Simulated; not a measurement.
Consider the formal exchange of groups at a B–O bond: `FBOCF` + `C=C(O)C#N` → `N#CBF` + `C=C(O)OCF`.

Calculated with an electronic-structure code (gas phase, PBE0-D4/def2-TZVP geometries, no zero-point term in ΔE). CCSD(T)/CBS is the MP2 limit (def2-TZVPP, def2-QZVPP) plus CCSD(T) − MP2 in def2-TZVPP, frozen cores. This one scheme is used for every species. Each species was taken in one conformer, which may not be the lowest.

| species | CCSD(T)/def2-TZVPP energy (Eh) |
| --- | --- |
| `FBOCF` | -339.33804 |
| `C=C(O)C#N` | -245.66611 |
| `N#CBF` | -217.87259 |
| `C=C(O)OCF` | -367.08019 |

(1) Work out ΔE.

Largest T1 diagnostic among the species: 0.015.

Answers

(1) ΔE = (-217.87259) + (-367.08019) − (-339.33804) − (-245.66611) = 0.05137 Eh = +134.9 kJ/mol. CCSD(T)/CBS gives +135.5 kJ/mol.

In def2-TZVPP, CCSD(T) changes the Hartree–Fock value by +5.8 kJ/mol (the triples alone add +1.1 kJ/mol) and MP2 changes it by +8.8 kJ/mol.

Wall-clock times of runs on species here: CCSD(T)/def2-TZVPP single point (4 runs), 26 s to 3.1 min each. They ran on 2 to 4 threads of various Arm Neoverse and Intel Xeon processors (where recorded). Some shared hosts; development build.
